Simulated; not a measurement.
Consider the redistribution: `FC([SiH3])[SeH]` + `B[SiH](C)[SiH3]` → `C[SiH]([SiH3])[SeH]` + `BC(F)[SiH3]`.

Calculated with an electronic-structure code (gas phase, PBE0-D4/def2-TZVP geometries, no zero-point term in ΔE). CBS: MP2 limit from def2 TZ/QZ plus the TZ coupled-cluster correction, frozen cores. Functionals use def2-TZVPP. B3LYP here is the variant with VWN-RPA as its local correlation; programs differ in this. For Se outer-core shells are correlated without core-valence functions, which leaves a few kJ/mol of doubt a bond. Scalar relativity is left out up to krypton. Each species was taken in one conformer, which may not be the lowest.

| level | ΔE (eV) |
| --- | --- |
| r2SCAN-D4 | -1.43 |
| B3LYP-D4 | -1.41 |
| ωB97M-V | -1.47 |
| B2PLYP | -1.42 |
| PBE0 | -1.42 |
| MP2/def2-TZVPP | -1.45 |
| SCS-MP2/def2-TZVPP | -1.40 |
| CCSD(T)/def2-TZVPP | -1.36 |

Task: What does CCSD(T)/CBS give? (Best estimate.)

Result: The calculation gave: -1.41 eV. The listed levels differ from it by -0.02, 0.00, -0.06, -0.01, -0.01, -0.04, 0.01, 0.05 eV.

Largest T1 diagnostic among the species: 0.013.

From PBE to PBE0 (25 % exact exchange), in def2-TZVPP and without D4, ΔE moves by −0.07 eV. In def2-TZVPP, CCSD(T) changes the Hartree–Fock value by +0.12 eV (the triples alone add +0.02 eV) and MP2 changes it by +0.04 eV.

CCSD(T)/CBS has its own doubt, a few kJ/mol and more with outer-core shells, so smaller differences from it don't rank the levels.

Wall times of runs on species here (9 to 13 atoms): PBE0-D4/def2-TZVPP single point (4 runs), 2.9 to 4.9 s each; r2SCAN-D4/def2-TZVPP single point (4 runs), 4.2 to 6 s each; PBE0-D4/def2-TZVP relaxation (4 runs), 25 to 55 s each; PBE0-D4/def2-TZVP vibrational analysis (2 runs), 2.2 to 2.6 min each. They ran on 2 to 4 threads of Arm Neoverse V1. The hosts were shared, and the program was a development build.
